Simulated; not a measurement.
Reaction (ligand exchange at a Ga–N bond): `[SiH3]C[NH][GaH2]` + `OBCF` → `FCB[O][GaH2]` + `NC[SiH3]`

Gas-phase electronic energies from the program, PBE0-D4/def2-TZVP geometries. CCSD(T)/CBS is the MP2 limit (def2-TZVPP, def2-QZVPP) plus CCSD(T) − MP2 in def2-TZVPP, frozen cores. DFT in def2-TZVPP. B3LYP here is the variant with VWN-RPA as its local correlation; programs differ in this. For Ga outer-core shells are correlated without core-valence functions, which leaves a few kJ/mol of doubt a bond. Scalar relativity is left out up to krypton. Each species was taken in one conformer, which may not be the lowest. Close contacts that the SMILES don't draw, and that count in the energies: Ga···F 2.18 Å in `FCB[O][GaH2]`.

| level | ΔE (kJ/mol) | difference from CCSD(T)/CBS |
| --- | --- | --- |
| PBE-D4 | -48.4 | 8.1 |
| B97M-V | -62.2 | -5.7 |
| r2SCANh-D4 | -61.5 | -5.0 |
| r2SCAN0-D4 | -61.5 | -5.0 |
| BHLYP-D4 | -61.4 | -4.9 |
| ωB97M-V | -61.9 | -5.4 |
| PBE-QIDH | -58.6 | -2.1 |
| revPBE | -44.8 | 11.7 |
| PBE0 | -52.3 | 4.2 |
| B3LYP | -54.0 | 2.5 |
| CAM-B3LYP | -58.8 | -2.3 |
| LC-ωPBE | -56.8 | -0.3 |
| MP2/def2-SVP | -67.0 | -10.5 |
| MP2/def2-TZVPP | -59.6 | -3.1 |
| HF/CBS(def2) | -66.1 | -9.6 |
| MP2/CBS(def2) | -54.4 | 2.1 |
| CCSD(T)/CBS | -56.5 | 0 |

Largest T1 diagnostic among the species: 0.015.

Leaving LDA and LC-ωPBE aside and taking each functional with its dispersion term where it has one, the values, not all of them listed here, spread over 14.5 kJ/mol, from B97M-V to revPBE-D4. At CCSD(T), def2-SVP lies −9.9 kJ/mol from the extrapolated value and def2-TZVPP −5.2 kJ/mol.

CCSD(T)/CBS has its own doubt, a few kJ/mol and more with outer-core shells, so smaller differences from it don't rank the levels.

Wall times of runs on species here (8 to 12 atoms): revPBE-D4/def2-TZVPP single point (4 runs), 1.3 to 2.1 s each; PBE0-D4/def2-TZVPP single point (4 runs), 1.8 to 3.4 s each; CCSD(T)/def2-SVP single point (4 runs), 1.5 to 7 s each; B97M-V/def2-TZVPP single point (4 runs), 4.7 to 9 s each; MP2/def2-QZVPP single point (4 runs), 14 to 25 s each; PBE0-D4/def2-TZVP vibrational analysis (4 runs), 81 s to 2.4 min each. They ran on 2 to 4 threads of various Arm Neoverse and Intel Xeon processors. The hosts were shared, so the times are rough. The program was a development build.
